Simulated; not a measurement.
Reaction (cleavage of the B–Si bond): `[SiH3]B(Cl)Cl` + `CCO` → `CCOB(Cl)Cl` + SiH₄

Isolated molecules relaxed with PBE0-D4/def2-TZVP; ΔE leaves out vibrations. CCSD(T)/CBS is the MP2 limit (def2-TZVPP, def2-QZVPP) plus CCSD(T) − MP2 in def2-TZVPP, frozen cores. This one scheme is used for every species. Functionals use def2-TZVPP. HSE06 is defined as in plane-wave codes. One conformer a species, not always the lowest.

(1) Is it downhill or uphill in electronic energy at CCSD(T)/CBS, and by how much? (An estimate is asked.)

(2) What do these levels give: B97M-V, HSE06-D4, r2SCAN0, MP2/def2-QZVPP, HF/CBS(def2), MP2/CBS(def2)? (An estimate is asked.)

Largest T1 diagnostic among the species: 0.013.

## Answers

(1) The calculation gave: Downhill: ΔE = -154.8 kJ/mol.

(2) The calculation gave: B97M-V -161.2, HSE06-D4 -148.3, r2SCAN0 -157.5, MP2/def2-QZVPP -162.3, HF/CBS(def2) -170.4, MP2/CBS(def2) -160.5 kJ/mol.

The D4 term adds −3.3 kJ/mol with B3LYP and −2.1 kJ/mol with PBE0; it sums over pairs of atoms, weighted by their polarisabilities, and B3LYP, whose exchange is more repulsive, gets the larger term. In def2-TZVPP, CCSD(T) changes the Hartree–Fock value by +11.2 kJ/mol (the triples alone add +0.8 kJ/mol) and MP2 changes it by +5.5 kJ/mol.

B3LYP here is the variant with VWN-RPA as its local correlation; programs differ in this.

Wall-clock times of runs on species here (5 to 11 atoms): PBE0-D4/def2-TZVPP single point (4 runs), 0.45 to 39 s each; PBE0-D4/def2-TZVP vibrational analysis (3 runs), 9 to 63 s each. They ran on 2 to 4 threads of Arm Neoverse V1 (where recorded). Some hosts were shared with other jobs. The program was a development build.
